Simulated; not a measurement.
`C/C=C(\C)I` + H₂ → `C=C(C)I` + CH₄  (hydrogenolysis of a C–C bond)

Calculated with an electronic-structure code (gas phase, PBE0-D4/def2-TZVP geometries, no zero-point term in ΔE). CCSD(T)/CBS is the MP2 limit (def2-TZVPP, def2-QZVPP) plus CCSD(T) − MP2 in def2-TZVPP, frozen cores. This one scheme is used for every species. DFT in def2-TZVPP. Elements past krypton have def2 core potentials. For I outer-core shells are correlated without core-valence functions, which leaves a few kJ/mol of doubt a bond.

`C/C=C(\C)I`:

Z-matrix (Å, degrees):
```
C
C 1 1.492
H 1 1.095 2 110.3
H 1 1.094 2 110.3 3 117.6
H 1 1.089 2 113.3 3 -121.2
C 2 1.328 1 126.2 3 121.1
H 2 1.086 1 115.5 3 -58.9
I 6 2.107 2 118.1 1 180.0
C 6 1.488 2 128.6 1 0.0
H 9 1.093 6 110.8 2 120.6
H 9 1.093 6 110.8 2 -120.7
H 9 1.091 6 111.3 2 -0.0
```

H₂:

Z-matrix (Å, degrees):
```
H
H 1 0.746
```

`C=C(C)I`:

```xyz
9

C    -1.267   -0.151   -0.596
C     0.038   -0.002   -0.437
C     0.757    0.097    0.861
I     1.279    0.113   -2.130
H    -1.738   -0.217   -1.567
H    -1.905   -0.210    0.281
H     1.494   -0.703    0.962
H     1.296    1.044    0.939
H     0.046    0.028    1.688
```

CH₄:

Z-matrix (Å, degrees):
```
C
H 1 1.090
H 1 1.090 2 109.5
H 1 1.090 2 109.5 3 -120.0
H 1 1.090 2 109.5 3 120.0
```

**Question.** Is it downhill or uphill in electronic energy at CCSD(T)/CBS, and by how much? (Estimate.)

**Answer.** The program gave: Downhill: ΔE = -0.64 eV.

**Question.** What do these levels give: r2SCAN-D4, ωB97X-V, HF/def2-TZVPP, MP2/def2-TZVPP, CCSD/def2-TZVPP, CCSD/CBS(def2)? (An estimate is asked.)

**Answer.** Computed: r2SCAN-D4 -0.64, ωB97X-V -0.65, HF/def2-TZVPP -0.87, MP2/def2-TZVPP -0.60, CCSD/def2-TZVPP -0.69, CCSD/CBS(def2) -0.68 eV.

Largest T1 diagnostic among the species: 0.009.

In def2-TZVPP, CCSD(T) changes the Hartree–Fock value by +0.22 eV (the triples alone add +0.04 eV) and MP2 changes it by +0.27 eV. The D4 term adds +0.09 eV with B3LYP and +0.05 eV with PBE0; it sums over pairs of atoms, weighted by their polarisabilities, and B3LYP, whose exchange is more repulsive, gets the larger term.

B3LYP here is the variant with VWN-RPA as its local correlation; programs differ in this.

Wall times of runs on species here (2 to 12 atoms): PBE0-D4/def2-TZVPP single point (4 runs), 0.05 to 4.2 s each on 2 to 4 threads; PBE0-D4/def2-TZVP vibrational analysis (3 runs), 0.15 s to 3.1 min each on 2 to 4 threads; CCSD(T)/def2-QZVPP single point (2 runs), 0.15 to 4.8 s each on 2 threads; wB97X-V/def2-TZVPP single point (4 runs), 0.15 to 8.5 s each on 2 to 4 threads; MP2/def2-QZVPP single point (2 runs), 16 to 28 s each on 4 threads; CCSD(T)/def2-TZVPP single point (4 runs), 0.1 s to 4.5 min each on 2 to 4 threads. They ran on Arm Neoverse V1 or virtual AMD Turin (where recorded). Some hosts were shared, so the times are rough. The program was a development build.
